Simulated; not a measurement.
Reaction (substitution at a C–Zn bond): `C=[CH][Zn][CH3]` + `O=CN[SiH3]` → `C=CN([SiH3])C=O` + `[CH3][ZnH]`

Gas-phase electronic energies from the program, PBE0-D4/def2-TZVP geometries. CCSD(T)/CBS is the MP2 limit (def2-TZVPP, def2-QZVPP) plus CCSD(T) − MP2 in def2-TZVPP, frozen cores. DFT in def2-TZVPP. Scalar relativity is left out up to krypton. One conformer a species, not always the lowest.

```json
{"level": "PBE-D4", "ΔE (kJ/mol)": "21.4", "difference from CCSD(T)/CBS": "-12.1"}
{"level": "r2SCAN-D4", "ΔE (kJ/mol)": "24.5", "difference from CCSD(T)/CBS": "-9.0"}
{"level": "PBE0-D4", "ΔE (kJ/mol)": "22.3", "difference from CCSD(T)/CBS": "-11.2"}
{"level": "ωB97X-V", "ΔE (kJ/mol)": "27.2", "difference from CCSD(T)/CBS": "-6.3"}
{"level": "ωB97M-V", "ΔE (kJ/mol)": "28.9", "difference from CCSD(T)/CBS": "-4.6"}
{"level": "B2PLYP", "ΔE (kJ/mol)": "33.3", "difference from CCSD(T)/CBS": "-0.2"}
{"level": "PBE", "ΔE (kJ/mol)": "27.5", "difference from CCSD(T)/CBS": "-6.0"}
{"level": "r2SCAN", "ΔE (kJ/mol)": "26.2", "difference from CCSD(T)/CBS": "-7.3"}
{"level": "PBE0", "ΔE (kJ/mol)": "27.5", "difference from CCSD(T)/CBS": "-6.0"}
{"level": "HF/def2-TZVPP", "ΔE (kJ/mol)": "35.2", "difference from CCSD(T)/CBS": "1.7"}
{"level": "MP2/def2-TZVPP", "ΔE (kJ/mol)": "33.7", "difference from CCSD(T)/CBS": "0.2"}
{"level": "CCSD/def2-TZVPP", "ΔE (kJ/mol)": "33.3", "difference from CCSD(T)/CBS": "-0.2"}
{"level": "CCSD(T)/def2-TZVPP", "ΔE (kJ/mol)": "31.6", "difference from CCSD(T)/CBS": "-1.9"}
{"level": "MP2/def2-QZVPP", "ΔE (kJ/mol)": "35.0", "difference from CCSD(T)/CBS": "1.5"}
{"level": "SCS-MP2/def2-QZVPP", "ΔE (kJ/mol)": "35.5", "difference from CCSD(T)/CBS": "2.0"}
{"level": "MP2/CBS(def2)", "ΔE (kJ/mol)": "35.6", "difference from CCSD(T)/CBS": "2.1"}
{"level": "CCSD(T)/CBS", "ΔE (kJ/mol)": "33.5", "difference from CCSD(T)/CBS": "0"}
```

Largest T1 diagnostic among the species: 0.015.

The D4 term adds −9.4 kJ/mol with B3LYP and −5.3 kJ/mol with PBE0; it sums over pairs of atoms, weighted by their polarisabilities, and B3LYP, whose exchange is more repulsive, gets the larger term.

CCSD(T)/CBS has its own doubt, a few kJ/mol, so smaller differences from it don't rank the levels.

B3LYP here is the variant with VWN-RPA as its local correlation; programs differ in this.

Wall-clock times of runs on species here (6 to 13 atoms): PBE-D4/def2-TZVPP single point (4 runs), 0.9 to 2.6 s each; r2SCAN-D4/def2-TZVPP single point (4 runs), 1.9 to 5.5 s each; wB97M-V/def2-TZVPP single point (4 runs), 3.4 to 12 s each; B97M-V/def2-TZVPP single point (3 runs), 3.1 to 11 s each; PBE0-D4/def2-TZVP relaxation (4 runs), 3.7 to 24 s each; CCSD(T)/def2-TZVPP single point (2 runs), 76 s to 3.6 min each. They ran on 2 to 4 threads of AMD EPYC 9R45 or Arm Neoverse V2. The hosts were shared, so the times are rough. The program was a development build.
